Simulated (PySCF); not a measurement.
BeF2, charge -1, doublet, geometry from GFN2-xTB (such geometries of metal compounds can be far from the true shape) (a state made from the parent by changing its charge; the spin is typed, not shown lowest); HF/6-31G, IEF-PCM(dichloromethane) (PySCF).

PySCF was given this input:
```python
from pyscf import gto, scf, solvent

mol = gto.Mole()
mol.atom = '''
    Be    0.16083742   -0.61394482    0.36901490
    F     1.18939795    0.12779708   -0.63035450
    F    -1.26088124    0.14506728    0.46634788
'''
mol.basis = '6-31g'
mol.charge = -1
mol.spin = 1
mol.verbose = 4
mol.build()

mf = scf.UHF(mol)
mf = mf.PCM()
mf.with_solvent.method = 'IEF-PCM'
mf.with_solvent.eps = 8.93
mf.with_solvent.vdw_scale = 1.0
mf.kernel()
```

### Question
Predict the main parts of the log of this PySCF run.

### Answer

```
PySCF version 2.14.0

[INPUT] verbose = 4
[INPUT] num. atoms = 3
[INPUT] num. electrons = 23
[INPUT] charge = -1
[INPUT] spin (= nelec alpha-beta = 2S) = 1
[INPUT] symmetry False subgroup None
[INPUT] Mole.unit = angstrom
[INPUT] Symbol           X                Y                Z      unit          X                Y                Z       unit  Magmom
[INPUT]  1 Be     0.160837420000  -0.613944820000   0.369014900000 AA    0.303938674382  -1.160187565395   0.697337096884 Bohr   0.0
[INPUT]  2 F      1.189397950000   0.127797080000  -0.630354500000 AA    2.247636378619   0.241501480719  -1.191197366387 Bohr   0.0
[INPUT]  3 F     -1.260881240000   0.145067280000   0.466347880000 AA   -2.382720219202   0.274137428836   0.881269771972 Bohr   0.0

nuclear repulsion = 39.5645457919054
number of shells = 15
number of NR pGTOs = 66
number of NR cGTOs = 27
basis = 6-31g
ecp = {}

******** <class 'pyscf.solvent._attach_solvent.PCMUHF'> ********
method = PCMUHF
initial guess = minao
damping factor = 0
level_shift factor = 0
DIIS = <class 'pyscf.scf.diis.CDIIS'>
diis_start_cycle = 1
diis_space = 8
diis_damp = 0
SCF conv_tol = 1e-09
SCF conv_tol_grad = None
SCF max_cycles = 50
direct_scf = True
direct_scf_tol = 1e-13
number electrons alpha = 12  beta = 11
******** <class 'pyscf.solvent.pcm.PCM'> (In testing) ********

WARN: PCM is an experimental feature. It is still in testing.
Features and APIs may be changed in the future.

lebedev_order = 29 (302 grids per sphere)
eps = 8.93
frozen = False
Set gradient conv threshold to 3.16228e-05
PCM E_diel = -0.00329753567167131
Solvent Energy = -0.00329753567167131
init E= -213.19832370566

PCM E_diel = -0.118527391385484
Solvent Energy = -0.118527391385484
cycle= 1 E= -213.56934044165  delta_E= -0.371  |g|= 0.545  |ddm|= 1.14
PCM E_diel = -0.10433822245842
Solvent Energy = -0.10433822245842
cycle= 2 E= -213.652115761713  delta_E= -0.0828  |g|= 0.344  |ddm|= 0.542
PCM E_diel = -0.107028530960639
Solvent Energy = -0.107028530960639
cycle= 3 E= -213.690373312008  delta_E= -0.0383  |g|= 0.0348  |ddm|= 0.204
PCM E_diel = -0.106517908085095
Solvent Energy = -0.106517908085095
cycle= 4 E= -213.693717471786  delta_E= -0.00334  |g|= 0.0101  |ddm|= 0.167
PCM E_diel = -0.106523982894318
Solvent Energy = -0.106523982894318
cycle= 5 E= -213.693980202899  delta_E= -0.000263  |g|= 0.00279  |ddm|= 0.055
PCM E_diel = -0.106524814847782
Solvent Energy = -0.106524814847782
cycle= 6 E= -213.693992809235  delta_E= -1.26e-05  |g|= 0.000849  |ddm|= 0.00961
PCM E_diel = -0.106524096567413
Solvent Energy = -0.106524096567413
cycle= 7 E= -213.693993928484  delta_E= -1.12e-06  |g|= 0.000213  |ddm|= 0.0017
PCM E_diel = -0.106525660588923
Solvent Energy = -0.106525660588923
cycle= 8 E= -213.693994009933  delta_E= -8.14e-08  |g|= 6.61e-05  |ddm|= 0.000629
PCM E_diel = -0.106526738850541
Solvent Energy = -0.106526738850541
cycle= 9 E= -213.693994015848  delta_E= -5.91e-09  |g|= 1.61e-05  |ddm|= 0.000139
PCM E_diel = -0.106526838946129
Solvent Energy = -0.106526838946129
cycle= 10 E= -213.693994016109  delta_E= -2.61e-10  |g|= 6.02e-06  |ddm|= 3.41e-05
PCM E_diel = -0.106526826158544
Solvent Energy = -0.106526826158544
Extra cycle  E= -213.693994016124  delta_E= -1.54e-11  |g|= 3.47e-06  |ddm|= 5.99e-06
converged SCF energy = -213.693994016124  <S^2> = 0.75073284  2S+1 = 2.0007327
```
